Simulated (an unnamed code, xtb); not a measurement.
Two isomers of C2GeN−

We compare X, `[C-]#[N+][C]#[Ge-]`, a singlet, with Y, `N#C[C]#[Ge-]`, a singlet. Both are isolated ions in the gas phase, relaxed with PBE0-D3(BJ)/def2-SVPD.

X (Å):

```xyz
4

C     0.0000    0.0000   -1.9805
C     0.0000    0.0000    0.5219
Ge    0.0000    0.0000    2.2492
N     0.0000    0.0000   -0.7907
```

Y (Å):

```xyz
4

C     0.0000    0.0000   -0.8179
C     0.0000    0.0000    0.5465
Ge    0.0000    0.0000    2.2701
N     0.0000    0.0000   -1.9987
```

Runs give these differences E(Y) − E(X): GFN2-xTB −139.9 kJ/mol; HF/STO-3G −137.9 kJ/mol (at GFN2-xTB geometries); r2SCAN-D4/def2-SVPD −123.3 kJ/mol (at GFN2-xTB geometries).

Estimate E(Y) − E(X) at the level CCSD(T)/def2-TZVPPD.

Calculated at CCSD(T)/def2-TZVPPD: E(Y) − E(X) = −130.5 kJ/mol, so structure Y lies lower.

Level by level:

```tsv
level	geometry	E(Y) − E(X) (kJ/mol)	departure from the last row (kJ/mol)	job, with rough time for the two
GFN2-xTB	GFN2-xTB	−139.9	−9.4	optimisation
HF/STO-3G	GFN2-xTB	−137.9	−7.5	single point, 0.24 s
r2SCAN-D4/def2-SVPD	GFN2-xTB	−123.3	+7.2	single point, 2.8 s
PBE0-D3(BJ)/def2-SVPD	PBE0-D3(BJ)/def2-SVPD	−126.4	+4.1	optimisation, 15 s
HF/def2-TZVPPD	PBE0-D3(BJ)/def2-SVPD	−134.1	−3.6	part of the CCSD(T) run
MP2/def2-TZVPPD	PBE0-D3(BJ)/def2-SVPD	−136.9	−6.5	part of the CCSD(T) run
CCSD(T)/def2-TZVPPD	PBE0-D3(BJ)/def2-SVPD	−130.5		single point, 26 s
```

As drawn, Y has 1 C–C in place of 1 C–N.

The levels shown agree on the order. The largest departure from CCSD(T)/def2-TZVPPD is that of GFN2-xTB, 9.4 kJ/mol.

With harmonic frequencies from PBE0-D3(BJ)/def2-SVPD (ideal gas, rigid rotor, one conformer each, 298.15 K, 1 atm): on the last row, ΔE + ΔZPE = −128.8, ΔH = −129.1, ΔG = −128.9 kJ/mol.

The correlated steps freeze 12 core orbitals; the filled d shell of Ge is correlated, in a basis made for valence electrons. Run with the unnamed code, xtb 6.7.1; the last row on 2 threads of Arm Neoverse V1 on a shared host.
